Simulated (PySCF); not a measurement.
CaF, charge +1. Atoms are numbered in the order given.

```xyz
2

Ca     0.0000     0.0000    -0.5852
F      0.0000     0.0000     1.3005
```
Charge +1, spin multiplicity 1.

The structure is a stationary point at B3LYP-D3(BJ)/def2-TZVPD. The multiplicity is an assumed one; other spin states were not compared.

Calculation: PySCF with HF/def2-TZVPD.

Mulliken values depend strongly on the basis, most of all with diffuse functions as here. ESP charges are fitted to the potential on shells at 1.4 to 2.0 van der Waals radii. Atomic charges (e):

```
atom  Mulliken  ESP fit  meta-Löwdin    IAO
----  --------  -------  -----------  -----
Ca1       1.79      ___         1.87   1.96
F2       -0.79      ___        -0.87  -0.96
```

**Question.** Complete the blanks. (An estimate is asked for; the answer gives what the named calculation found.)

**Answer.** 
- Ca1, ESP fit: 1.68
- F2, ESP fit: -0.68
